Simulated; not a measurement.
C11H39O20Sn12²⁺ (relaxed from a model of [(RSn)12O14(OH)6]2+, R = Me, whose bonding it doesn't keep). Charge 2, multiplicity 2. Geometry r2SCAN-D4/def2-SVP.

```xyz
82

Sn   -2.349    1.923   -1.514
Sn   -0.288    0.303   -3.687
Sn    0.947    2.779   -1.702
Sn    0.334   -1.561   -1.245
Sn    2.599    1.515    0.919
Sn   -2.894    0.091    1.231
Sn   -0.470    2.218    1.843
Sn   -2.635   -1.973   -1.299
Sn    3.105   -0.485   -1.626
Sn    2.512   -2.390    1.135
Sn    0.362   -0.691    3.206
Sn   -0.904   -3.276    1.331
O    -0.396    1.152   -1.720
O    -2.078    1.936    0.589
O    -3.100    0.006   -0.871
O    -1.224   -1.359   -2.699
O     1.433   -0.669   -2.850
O     0.929    2.716    0.417
O     2.596    1.483   -1.195
O    -0.927   -3.175   -0.780
O     2.258   -2.349   -0.962
O     1.221    1.062    2.396
O     3.177   -0.424    0.518
O    -1.320    0.403    2.539
O    -2.499   -1.896    0.841
O     0.490   -1.612    1.277
O    -2.152    1.356   -3.586
O    -1.033    3.628   -1.635
O     0.830    2.129   -3.755
O     2.263   -1.680    3.129
O     1.124   -4.043    1.348
O    -0.823   -2.476    3.304
C    -4.208    2.955   -1.692
C    -0.244   -0.308   -5.724
C     2.047    4.574   -2.049
C     4.190    2.681    1.706
C    -4.755    0.367    2.216
C    -0.808    3.814    3.200
C    -4.258   -3.113   -2.047
C     4.988   -0.725   -2.569
C     4.349   -3.444    1.384
C     0.361   -0.230    5.290
C    -1.964   -5.079    1.745
H    -2.879    1.277   -4.220
H    -1.280    4.512   -1.939
H     1.414    2.411   -4.473
H     2.912   -1.744    3.843
H     1.348   -4.957    1.117
H    -1.255   -2.844    4.087
H    -4.194    3.593   -2.587
H    -5.017    2.217   -1.771
H    -4.352    3.573   -0.795
H     0.784   -0.607   -5.972
H    -0.916   -1.170   -5.838
H    -0.569    0.522   -6.368
H     2.015    5.184   -1.136
H     3.087    4.312   -2.288
H     1.599    5.129   -2.885
H     3.899    3.055    2.697
H     5.085    2.049    1.790
H     4.385    3.521    1.027
H    -5.491   -0.332    1.797
H    -4.620    0.175    3.289
H    -5.085    1.403    2.059
H    -1.680    3.573    3.823
H     0.083    3.939    3.830
H    -0.996    4.732    2.628
H    -3.916   -3.656   -2.937
H    -4.577   -3.819   -1.268
H    -5.081   -2.432   -2.303
H     5.751   -0.193   -1.985
H     5.212   -1.799   -2.611
H     4.927   -0.312   -3.585
H     4.281   -4.104    2.260
H     4.534   -4.041    0.480
H     5.160   -2.716    1.523
H    -0.638    0.128    5.574
H     0.615   -1.127    5.871
H     1.104    0.558    5.479
H    -1.969   -5.697    0.836
H    -1.468   -5.620    2.562
H    -2.995   -4.828    2.031
```

In the def2 sets Sn takes a core potential; there is no spin–orbit coupling. Single mean-field runs in def2-SVP, def2-mTZVP are fitted with def2-universal-jkfit.

Q: Estimate the α-spin orbital energies around the gap (eV) with HF/def2-SVP, PBE-D4/def2-SVP, r2SCAN-D4/def2-SVP, r2SCAN-D4/def2-mTZVP, PBE0-D4/def2-SVP.

A: 
| orbital | HF/def2-SVP | PBE-D4/def2-SVP | r2SCAN-D4/def2-SVP | r2SCAN-D4/def2-mTZVP | PBE0-D4/def2-SVP |
| --- | --- | --- | --- | --- | --- |
| HOMO−9 | -16.62 | -11.49 | -11.90 | -11.92 | -13.11 |
| HOMO−8 | -16.50 | -11.47 | -11.89 | -11.92 | -13.08 |
| HOMO−7 | -16.41 | -11.43 | -11.83 | -11.85 | -12.99 |
| HOMO−6 | -16.35 | -11.36 | -11.74 | -11.76 | -12.90 |
| HOMO−5 | -16.24 | -11.33 | -11.72 | -11.74 | -12.89 |
| HOMO−4 | -15.76 | -11.27 | -11.63 | -11.64 | -12.67 |
| HOMO−3 | -15.76 | -11.21 | -11.59 | -11.60 | -12.66 |
| HOMO−2 | -15.52 | -11.13 | -11.45 | -11.46 | -12.44 |
| HOMO−1 | -15.48 | -11.05 | -11.38 | -11.39 | -12.39 |
| HOMO | -12.89 | -8.84 | -9.14 | -9.19 | -9.94 |
| LUMO | -2.67 | -7.14 | -6.97 | -7.09 | -6.34 |
| LUMO+1 | -2.33 | -6.72 | -6.54 | -6.63 | -5.90 |
| LUMO+2 | -1.86 | -6.50 | -6.26 | -6.40 | -5.59 |
| LUMO+3 | -1.83 | -6.42 | -6.18 | -6.32 | -5.52 |
| LUMO+4 | -0.99 | -5.89 | -5.61 | -5.75 | -4.89 |
| LUMO+5 | -0.98 | -5.76 | -5.52 | -5.58 | -4.77 |
| β HOMO | -15.47 | -11.02 | -11.36 | -11.37 | -12.37 |
| β LUMO | -3.91 | -8.30 | -8.17 | -8.24 | -7.56 |

Time and hardware: 5 timed runs behind this (inputs of 82 atoms) needed 9.5 to 23 s of wall time each (median 17 s), on one NVIDIA H100 GPU, with 11 threads of AMD EPYC 7R13. For example: PBE-D4/def2-SVP single point, 9.5 s; r2SCAN-D4/def2-SVP single point, 11 s; r2SCAN-D4/def2-mTZVP single point, 17 s; PBE0-D4/def2-SVP single point, 23 s. Launch command: `dft run in.yaml --threads 11 --pin off --events-out ev --progress --plain --max-ram 174080MiB --backend cuda --devices 0, --max-vram 75GiB`. The times give a sense of scale, and aren't a controlled comparison. The hosts were shared, so the times are rough. The program was a development build.
